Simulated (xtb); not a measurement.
Intended: O2, charge +1, doublet, at a GFN2-xTB geometry (a state made from the parent by changing its charge; the spin is typed, not shown lowest), atoms displaced at random by about 0.06 Å a coordinate, GFN2-xTB in xtb 6.7.1.

Here is a job for xtb.
```
$ xtb mol.xyz --gfn 2 --chrg 1 --uhf 1 --opt --cycles 2 --json

# file mol.xyz
2

O      0.12509993    -0.09096561    -0.52308504
O     -0.04987307    -0.07479722     0.55518763
```

What the program printed (banner, timings and long lists left out):

```
         8                          0.0779270               2.1205
      -------------------------------------------------------------
                  HL-Gap            0.0000000 Eh            0.0000 eV
             Fermi-level           -0.8521221 Eh          -23.1874 eV

     #   Z          covCN         q      C6AA      α(0)
     1   8 O        0.981     0.500     9.807     4.201
     2   8 O        0.981     0.500     9.807     4.201

 Mol. C6AA /au·bohr⁶  :         39.229366
 Mol. C8AA /au·bohr⁸  :        791.669974
 Mol. α(0) /au        :          8.401522

Wiberg/Mayer (AO) data.
largest (>0.10) Wiberg bond orders for each atom

 ---------------------------------------------------------------------------
     #   Z sym  total        # sym  WBO       # sym  WBO       # sym  WBO
 ---------------------------------------------------------------------------
     1   8 O    2.250 --     2 O    2.250
     2   8 O    2.250 --     1 O    2.250
 ---------------------------------------------------------------------------

Topologies differ in total number of bonds
Writing topology from bond orders to xtbtopo.mol

molecular dipole:
                 x           y           z       tot (Debye)
 q only:        0.071      -0.157       0.030
   full:        0.071      -0.157       0.030       0.444
molecular quadrupole (traceless):
                xx          xy          yy          xz          yz          zz
 q only:       -0.505      -0.021      -0.517      -0.252       0.017       1.023
  q+dip:       -0.082      -0.017      -0.059      -0.035      -0.004       0.141
   full:        0.216      -0.015       0.264       0.118      -0.018      -0.480

optimized geometry written to: xtbopt.xyz

           -------------------------------------------------
          | TOTAL ENERGY               -7.284777056301 Eh   |
          | GRADIENT NORM               0.000061285971 Eh/α |
          | HOMO-LUMO GAP               0.000000000007 eV   |
           -------------------------------------------------

normal termination of xtb
```

### Question
Why isn't this the intended calculation, and what should change?

### Answer
--cycles 2 stops the optimiser early. The run isn't marked converged; a part of the log left out above says `*** FAILED TO CONVERGE GEOMETRY OPTIMIZATION IN 2 ITERATIONS ***`. Mend: leave the default.
```diff
-$ xtb mol.xyz --gfn 2 --chrg 1 --uhf 1 --opt --cycles 2 --json
+$ xtb mol.xyz --gfn 2 --chrg 1 --uhf 1 --opt --json
```
The mended run converges in 3 steps to -7.28478 Eh, with the same geometry and energy as the stopped run: here two cycles had already reached the minimum, and only the convergence test was still unmet.
